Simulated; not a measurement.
Question: The table gives one normalised radial function P(r) = r R(r) (large component) of Bk4+ in [Rn] 5f6 7s1 (r in bohr). All-electron calculation, Dirac Kohn-Sham, BLYP, spin-unpolarised, spherical densities, point nucleus; open shells fill j = l - 1/2 first. Program: a radial shooting solver on a logarithmic mesh with Libxc functionals.

r	P
0.001113	0.0000
0.001771	0.0001
0.002816	0.0004
0.004479	0.0014
0.007124	0.0049
0.01124	0.0164
0.01788	0.0514
0.02843	0.1425
0.04521	0.3235
0.07191	0.5168
0.1135	0.3728
0.1804	-0.3634
0.287	-0.6985
0.4564	0.4401
0.7259	1.3182
1.145	0.7215
1.822	0.1189
2.897	0.0044
4.607	0.0000
7.328	0.0000

Which n and l does it have? It may be an empty orbital.

Answer: n = 5, l = 2: the number of nodes gives n - l - 1 = 2, the rise at small r points to l (this Dirac orbital starts as r^gamma with gamma = sqrt((l + 1)^2 - (Z/c)^2) = 2.92; the j = 5/2 orbital of l + 1 starts with the same power, but with a smaller coefficient, and then steepens), and the extent must fit the shell. The curve is that of 5d5/2; the two j differ most near the nucleus, where j = l - 1/2 has the larger amplitude, and in heavy atoms j = l - 1/2 is also the more compact. 5d5/2: eigenvalue -169.33 eV, 2 radial nodes at r = 0.148, 0.397 bohr, <r> = 0.795 bohr, 90 % of the charge inside 1.15 bohr.

Timing: the calculation behind this took 0.27 s of wall time on one thread (processor not recorded).
